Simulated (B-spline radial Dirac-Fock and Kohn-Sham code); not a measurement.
Magnetic form factor of the 5d shell of Md²⁹⁺

System: mendelevium as Md²⁹⁺ in the configuration [Xe] 4f14 5d4.

Input file task.json (cfg lists n, l and occupation; rrms is the nuclear radius in fm):

```json
{"items": [{
  "Z": 101,
  "q": 29,
  "cfg": [[1, 0, 2], [2, 0, 2], [2, 1, 6], [3, 0, 2], [3, 1, 6], [3, 2, 10], [4, 0, 2], [4, 1, 6], [4, 2, 10], [4, 3, 14], [5, 0, 2], [5, 1, 6], [5, 2, 4]],
  "A": 258,
  "rrms": 5.8921,
  "do": ["scatter"],
  "s": [0.0, 0.05, 0.1, 0.15, 0.2, 0.25, 0.3, 0.35, 0.4, 0.45, 0.5, 0.6, 0.7, 0.8, 0.9, 1.0, 1.1, 1.2, 1.4, 1.6, 1.8, 2.0, 2.5, 3.0, 3.5, 4.0, 5.0, 6.0],
  "pz": [0, 0.1, 0.14, 0.21, 0.3, 0.43, 0.61, 0.88, 1.3, 1.8, 2.6, 3.7, 5.4, 7.7, 11.0, 16.0, 23.0, 33.0, 47.0, 68.0, 97.0],
  "hv_scatter": [5000, 8047.8, 10000, 17479.3, 20000, 100000, 200000, 1000000]
}]}
```

Launch: `python xray_run.py task.json out`

The computed values come from a radial atomic solver: relativistic Hartree-Fock (Dirac-Fock) wave functions, averaged over the configuration. ⟨j_K⟩ is the integral of the 5d radial density with the spherical Bessel function j_K(4πsr), s = sin θ/λ.

```
s (Å⁻¹)     ⟨j0⟩     ⟨j2⟩    ⟨j4⟩
      0   1.0000   0.0000  0.0000
   0.05   0.9916   0.0034  0.0000
    0.1   0.9667   0.0132  0.0001
   0.15   0.9264   0.0291  0.0003
    0.2   0.8722   0.0499  0.0009
   0.25   0.8065   0.0745  0.0021
    0.3   0.7317   0.1015  0.0042
   0.35   0.6506   0.1293  0.0074
    0.4   0.5661   0.1566  0.0119
   0.45   0.4810   0.1819  0.0179
    0.5   0.3980   0.2040  0.0252
    0.6   0.2466   0.2347  0.0440
    0.7   0.1254   0.2444  0.0665
    0.8   0.0402   0.2332  0.0898
    0.9  -0.0096   0.2050  0.1108
      1  -0.0295   0.1660  0.1264
    1.1  -0.0277   0.1228  0.1347
    1.2  -0.0128   0.0813  0.1350
    1.4   0.0274   0.0189  0.1144
    1.6   0.0536  -0.0084  0.0776
```

Radial moments of the shell: ⟨r²⟩ = 0.4583, ⟨r⁴⟩ = 0.2914, ⟨r⁶⟩ = 0.2352 in powers of bohr.
